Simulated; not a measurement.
Values are calculated unless marked as measured or tabulated.
All-electron atom: Rg in [Rn] 5f14 6d9 7s1 7p1 (a chosen configuration; the ground configuration is not known). Level of theory: scalar-relativistic Kohn-Sham, SCAN, spin-unpolarised, spherical densities, finite nucleus; meta-GGA in the generalised Kohn-Sham scheme; Fermi nuclear charge, rms radius 6.05 fm (estimated from 0.836 A^(1/3) + 0.57 fm) (a radial shooting solver on a logarithmic mesh with Libxc functionals).

Normalised radial functions P(r) = r R(r), r in bohr:

```
   r/bohr * 7s (the largest magnitude, 0.725, reaches the edge; | marks zero)
 0.000626                             | *
 0.000869                             | *
 0.001216                             | *
 0.001688                             | *
 0.002343                             | *
 0.003253                             |  *
 0.004516                             | *
 0.006319                             | *
 0.008772                             |*
  0.01218                            *|
   0.0169                           * |
  0.02347                         *   |
  0.03284                          *  |
  0.04558                             *
  0.06328                             |   *
  0.08784                             |    *
   0.1229                            *|
   0.1706                      *      |
   0.2369                           * |
   0.3288                             |       *
   0.4565                             |     *
   0.6388                   *         |
   0.8867                 *           |
    1.231                             |     *
    1.709                             |                       *
    2.372                             |                          *
    3.319                             |                *
    4.608                             |      *
    6.397                             | *
     8.88                             *
    12.33                             *
```

7s: eigenvalue -11.334 eV, 6 radial nodes at r = 0.0103, 0.0454, 0.118, 0.255, 0.520, 1.13 bohr, <r> = 2.46 bohr, 90 % of the charge inside 3.58 bohr.

The calculation behind this took 0.2 s (wall time) on one thread (processor not recorded).
